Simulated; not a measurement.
Values are calculated unless marked as measured or tabulated.
Problem. The darmstadtium ion Ds7+ is in [Rn] 5f14 6d3. Level of theory: scalar-relativistic Kohn-Sham, r2SCAN, spin-polarised, spherical densities, finite nucleus; meta-GGA in the generalised Kohn-Sham scheme; Fermi nuclear charge, rms radius of each element as measured or else 0.836 A^(1/3) + 0.57 fm (a radial shooting solver on a logarithmic mesh with Libxc functionals). Open shells are filled with parallel spins first. One electron is removed from 6p, 6d, 6s, 5f in turn, with full relaxation. Which removal costs least, and what does each cost?

Solution. 6d 97.647 eV; 6p 151.41 eV; 5f 162.17 eV; 6s 221.87 eV. The 6d electron leaves first.

Time and hardware: 5 timed runs behind this took 0.43 to 0.44 s of wall time each (median 0.44 s), on one thread (processor not recorded).
